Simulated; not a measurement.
One change: `N/C(F)=C\O` becomes `N/C([SiH3])=C\O`.

PBE0-D4/def2-TZVP geometries, multiplicity 1. Each molecule was computed in one conformer, which needn't be the lowest.

```json
{"property": "HOMO energy (B3LYP/def2-TZVPP) / eV", "`N/C(F)=C\\O`": "-6.19"}
{"property": "HOMO energy (PBE/def2-TZVPP) / eV", "`N/C(F)=C\\O`": "-5.07"}
{"property": "HOMO–LUMO gap (ωB97M-V/def2-TZVPP) / eV", "`N/C(F)=C\\O`": "10.76"}
{"property": "LUMO energy (ωB97M-V/def2-TZVPP) / eV", "`N/C(F)=C\\O`": "2.13"}
{"property": "HOMO energy (PBE0/def2-TZVPP) / eV", "`N/C(F)=C\\O`": "-6.37"}
{"property": "LUMO energy (PBE0/def2-TZVPP) / eV", "`N/C(F)=C\\O`": "0.75"}
```

Task: Give the same properties after the change, and the shifts. (An estimate is asked.)

Result: The calculation gave: 
| property | `N/C([SiH3])=C\O` | shift |
| --- | --- | --- |
| HOMO energy (B3LYP/def2-TZVPP) / eV | -6.50 | -0.31 |
| HOMO energy (PBE/def2-TZVPP) / eV | -5.55 | -0.48 |
| HOMO–LUMO gap (ωB97M-V/def2-TZVPP) / eV | 10.81 | 0.05 |
| LUMO energy (ωB97M-V/def2-TZVPP) / eV | 1.91 | -0.22 |
| HOMO energy (PBE0/def2-TZVPP) / eV | -6.71 | -0.34 |
| LUMO energy (PBE0/def2-TZVPP) / eV | 0.34 | -0.41 |

With PBE0 the HOMO falls by 0.34 eV and the LUMO falls by 0.41 eV, so the gap narrows by about 0.07 eV. PBE moves the HOMO by -0.48 eV and ωB97M-V by -0.27 eV.

B3LYP here is the variant with VWN-RPA as its local correlation; programs differ in this.

Positive LUMOs are unbound, so they and the gaps depend on the basis.

Wall times of runs on species here (9 to 12 atoms): PBE0-D4/def2-TZVPP single point (2 runs), 3.1 to 3.2 s each on 2 to 4 threads; wB97M-V/def2-TZVPP single point (2 runs), 12 s each on 2 to 4 threads; PBE0-D4/def2-TZVP relaxation (2 runs), 29 to 31 s each on 2 to 4 threads; PBE0-D4/def2-TZVP vibrational analysis, 2.5 min on 2 threads. The processor was Arm Neoverse V1. The hosts were shared, so the times are rough. The program was a development build.
